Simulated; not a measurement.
Values are calculated unless marked as measured or tabulated.
Se XXIV, 11 electrons, occupied as [Ne] 3s1. Level of theory: scalar-relativistic Kohn-Sham, LDA (Slater exchange, Perdew-Wang correlation), spin-polarised, spherical densities, finite nucleus; open shells are filled with parallel spins first; Fermi nuclear charge, rms radius 4.14 fm (a radial shooting solver on a logarithmic mesh with Libxc functionals).

Local quantities along the radius. ELF = 1/(1 + alpha^2) is the electron localisation function; alpha = (tau - tau_W)/tau_unif compares the Pauli kinetic energy density with that of the uniform gas (summed over spins). tau is taken from the large components.

r (bohr),ELF,alpha
0.00229,1.000,0.01730
0.002562,1.000,0.01753
0.002865,1.000,0.01784
0.003179,1.000,0.01820
0.003556,1.000,0.01870
0.003977,1.000,0.01931
0.004449,1.000,0.02006
0.004936,1.000,0.02090
0.005521,1.000,0.02199
0.006176,0.999,0.02330
0.006908,0.999,0.02490
0.007665,0.999,0.02670
0.008573,0.999,0.02905
0.009589,0.999,0.03196
0.01073,0.999,0.03558
0.0119,0.998,0.03979
0.01331,0.998,0.04551
0.01489,0.997,0.05289
0.01665,0.996,0.06259
0.01863,0.994,0.07552
0.02067,0.992,0.09163
0.02312,0.987,0.1154
0.02586,0.978,0.1488
0.02892,0.963,0.1967
0.03209,0.937,0.2604
0.0359,0.886,0.3595
0.04015,0.798,0.5034
0.04491,0.667,0.7061
0.04983,0.525,0.9503
0.05574,0.391,1.248
0.06234,0.306,1.506
0.06973,0.278,1.613
0.07737,0.300,1.528
0.08654,0.377,1.286
0.0968,0.498,1.004
0.1083,0.632,0.7636
0.1201,0.734,0.6021
0.1344,0.808,0.4876
0.1503,0.850,0.4205
0.1681,0.868,0.3902
0.188,0.865,0.3944
0.2086,0.839,0.4381
0.2334,0.762,0.5596
0.261,0.588,0.8369
0.292,0.339,1.398
0.324,0.181,2.127
0.3624,0.143,2.446
0.4053,0.241,1.773
0.4533,0.541,0.9209
0.503,0.833,0.4483
0.5626,0.959,0.2063
0.6293,0.990,0.09952
0.7039,0.997,0.05108
0.781,0.999,0.02910
0.8736,1.000,0.01685
0.9771,1.000,0.01034
1.093,1.000,0.006712
1.213,1.000,0.004721
1.356,1.000,0.003407

On this mesh the ELF has minima near r = 0.070, 0.36 bohr, which separate the shells, and maxima near 0.17 (0.87).

Self-consistent cycle (total energy in hartree, residual of the potential): 1: -2082.990623, 4e+01; 2: -2087.564197, 2e+01; 3: -2091.416118, 3e-01; 4: -2091.425928, 2e-01; 5: -2091.424863, 4e-03; 6: -2091.424886, 1e-04; 7: -2091.424885, 5e-05; 8: -2091.424885, 2e-05; 9: -2091.424885, 1e-05; 10: -2091.424885, 6e-06; 11: -2091.424885, 3e-06; 12: -2091.424885, 1e-08; 13: -2091.424885, 5e-09.

Cost: the run behind this needed 0.2 s of wall time on one thread of Intel Xeon Platinum 8259CL. The host was shared with other jobs.
